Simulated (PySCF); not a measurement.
All of these have the formula C3H9NSi. Method used: PySCF 2.14.0, density-fitted response routines, TDDFT wB97X-D/def2-SVPD, vertical, gas phase, core orbitals frozen in the response. Geometries: GFN2-xTB; one conformer of each isolated species. Triplets are in the Tamm–Dancoff approximation.

A. `CC/C=N\[SiH3]`
B. `CN[SiH]1CC1`
C. `C/C=N/[SiH2]C`
D. `C1[SiH](N)CC1`

Lowest singlet levels (six at most, fewer where fewer were computed) with oscillator strengths:

1. 190 nm (f 0.041); 173 nm (f 0.046); 167 nm (f 0.058); 161 nm (f 0.007); 160 nm (f 0.019); 156 nm (f 0.010); T1 6.25 eV
2. 293 nm (f 0.001); 194 nm (f 0.018); 173 nm (f 0.071); 169 nm (f 0.023); 162 nm (f 0.142); 160 nm (f 0.432); T1 3.73 eV
3. 201 nm (f 0.011); 193 nm (f 0.099); 189 nm (f 0.036); 182 nm (f 0.057); 180 nm (f 0.055); 173 nm (f 0.013); T1 5.28 eV
4. 286 nm (f 0.000); 187 nm (f 0.045); 171 nm (f 0.035); 164 nm (f 0.397); 160 nm (f 0.055); 157 nm (f 0.156); T1 3.81 eV

Question: Match each spectrum to its molecule.

Answer: 1 = D, 2 = A, 3 = B, 4 = C.
- A: S1 at 4.23 eV, HOMO→LUMO (96%); Löwdin shares by element: HOMO nitrogen 54%, carbon 21% or more, silicon 10%; LUMO carbon 42% or more, nitrogen 30%, silicon 8% (atoms not listed hold the other 21%); HOMO -8.61 and LUMO 1.29 eV.
- B: S1 at 6.17 eV, HOMO→LUMO (51%), HOMO-1→LUMO (34%); Löwdin shares by element: HOMO carbon 45% or more, silicon 25%, nitrogen 12% (atoms not listed hold the other 18%); LUMO silicon 24%, carbon 24% or more, hydrogen 15% or more (atoms not listed hold the other 38%); HOMO -8.32 and LUMO 2.14 eV.
- C: S1 at 4.33 eV, HOMO→LUMO (96%); Löwdin shares by element: HOMO nitrogen 57%, carbon 20% or more, silicon 10%; LUMO carbon 44% or more, nitrogen 30%, silicon 7% (atoms not listed hold the other 18%); HOMO -8.67 and LUMO 1.39 eV.
- D: S1 at 6.54 eV, HOMO→LUMO (85%); Löwdin shares by element: HOMO carbon 34% or more, nitrogen 32%, silicon 15% (atoms not listed hold the other 19%); LUMO silicon 38%, hydrogen 25% or more, nitrogen 13% (atoms not listed hold the other 25%); HOMO -8.86 and LUMO 2.15 eV.
A and C have S1 within 0.11 eV of each other; their strongest listed levels stand at 7.74 eV (f 0.432) and 7.58 eV (f 0.397).

Run times: 4 timed runs behind this (TDDFT wB97X-D/def2-SVPD; inputs of 14 atoms) needed 30 to 77 s of wall time each, on one thread of Arm Neoverse N1 or Intel Xeon at 2.5 GHz (where recorded). Some hosts were shared with other jobs, which can slow a run.
